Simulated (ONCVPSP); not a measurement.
**Plane-wave convergence, ONCV potential for Sc**

ONCVPSP 4.0.1 input, shortened (lines: element, Z, core and valence counts, functional; n l f; lmax; l rc ep ncon nbas qcut; lloc lpopt rc5 dvloc0; l nproj debl; icmod fcfact rcfact), PBEsol, scalar-relativistic:

```
  Sc 21.00    3    4  -116133      upf
    1    0    2.00
    2    0    2.00
    2    1    6.00
    3    0    2.00
    3    1    6.00
    3    2    2.00
    4    0    1.00
    3
    0    2.10    0.00    4    7    6.60
    1    1.55    0.00    5    9   11.30
    2    1.40    0.00    3    8    5.90
    3    2.25    0.09    4    8    5.00
    4    5    1.30    2.00
    0    2    3.50
    1    1    3.00
    2    1    3.20
    3    1    1.70
    3    5.25    1.15
```

Task: For each optimised wave give the share of its norm inside rc, the residual kinetic energy above qcut (Ha) and the cutoffs (Ha) for errors of 10, 1, 0.1 and 0.01 mHa per electron.

Result:

```json
{"wave": "3s", "norm inside rc": "0.979", "residual KE": "4.1e-08", "10 mHa": "4.8", "1 mHa": "6.6", "0.1 mHa": "12.7", "0.01 mHa": "16.1"}
{"wave": "4s", "norm inside rc": "0.072", "residual KE": "1.5e-07", "10 mHa": "3.4", "1 mHa": "5.4", "0.1 mHa": "13.0", "0.01 mHa": "16.9"}
{"wave": "3p", "norm inside rc": "0.801", "residual KE": "1.8e-08", "10 mHa": "12.4", "1 mHa": "30.8", "0.1 mHa": "41.7", "0.01 mHa": "49.4"}
{"wave": "3d", "norm inside rc": "0.328", "residual KE": "2.3e-02", "10 mHa": "24.7", "1 mHa": "126.2", "0.1 mHa": "221.2", "0.01 mHa": "not reached"}
{"wave": "f projector 1", "norm inside rc": "0.000", "residual KE": "1.4e-08", "10 mHa": "0.2", "1 mHa": "0.5", "0.1 mHa": "1.0", "0.01 mHa": "3.1"}
```

The occupied waves need 126 Ha and 221 Ha for 1 and 0.1 mHa. Rows with under 1 % of the norm inside rc give no meaningful cutoff. 2 of 4 tests not solved or not reliable.

Run time: the ONCVPSP run behind this needed 3.1 s of wall time on one thread (processor not recorded).
